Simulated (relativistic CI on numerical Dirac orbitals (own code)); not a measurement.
Np LXXXVI: what numerical and physical settings do to a radial Dirac CI calculation

Reference input:

```
atom Np  Z=93  charge=85  electrons=8
nucleus A=237  rms_radius_fm=5.7436
hamiltonian dirac-coulomb  breit=on  qed=on  c_scale=1
orbitals kli  potential=per-configuration
slater_scale 1
correlation none
mixing on
grid step=0.0125 r_max=2
scf mixing=0.4 start=green max_iterations=150 tolerance=2e-08 node_fill=0.05
configurations
  [He] 2s2 2p4
end
```

Computed lowest total energy -16664.15309 Ha, first excitation 716462.9 cm⁻¹, 7 SCF steps. Runs with settings changed; * marks those that are bad on purpose (the QED terms keep the true α when c is scaled):

```
                           Changed    Outcome  Lowest level    ΔE (Ha)  First excitation (cm⁻¹)  SCF steps  Message
speed of light × 2, SCF mixing 0.7  converged       2p⁴ ³P2       1640                 578397.0          7         
                iteration limit 30  converged       2p⁴ ³P2          0                 716462.9          7         
              start potential bare  converged       2p⁴ ³P2  -2.26e-10                 716462.9          7         
                SCF mixing 0.001 *  converged       2p⁴ ³P2   9.23e-09                 716462.9         11
```
